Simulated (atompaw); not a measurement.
Building the PAW (atompaw) potential for Ni (Z = 28) (PBEsol, scalar-relativistic).

| Quantity | Value |
| --- | --- |
| Element | nickel (Ni) |
| Generator | atompaw 4.2.0.5 |
| Type | PAW |
| Functional | PBEsol |
| Relativity | scalar-relativistic |
| Frozen core | [Ne] |
| Valence charge | 18 |
| Reference configuration | 3s2 3p6 3d8 4s1.75 4p0 (charge +0.25) |
| Partial waves | 3s (bound): rc 1.30 bohr; 4s (bound): rc 1.35 bohr; 3p (bound): rc 1.25 bohr; 4p (bound, empty): rc 1.35 bohr; 3d (bound): rc 1.35 bohr; 3d channel at 2.45 Ry: rc 1.30 bohr |
| Local potential | troulliermartins scheme with l = 3 at 1 Ry, radius 0.95 bohr |
| Core correction | smooth core density matched at 1.25 bohr |
| Augmentation charge | besselshape compensation charge, radius 1.35 bohr; PAW radius 1.35 bohr; waves and projectors: custom rrkj gramschmidtortho |

All-electron outer shells of the reference configuration (PBEsol, scalar-relativistic, ld1.x):

| shell | level (eV) | outermost node (bohr) | outermost maximum (bohr) |
| --- | --- | --- | --- |
| 2s | -982.95 | 0.07 | 0.21 |
| 2p | -846.26 | – | 0.16 |
| 3s | -112.90 | 0.30 | 0.64 |
| 3p | -73.38 | 0.27 | 0.65 |
| 3d | -11.01 | – | 0.63 |
| 4s | -7.44 | 0.92 | 2.21 |
| 4p | -2.64 | 1.00 | 2.98 |

**Question.** Does this generation succeed?

**Answer.** No. atompaw 4.2.0.5 stopped with "atompaw: The overlap operator has at least one negative eigenvalue!": the overlap operator built from these waves and projectors is not positive definite.

The atompaw run behind this lasted 3.2 s of wall time on one thread (processor not recorded).
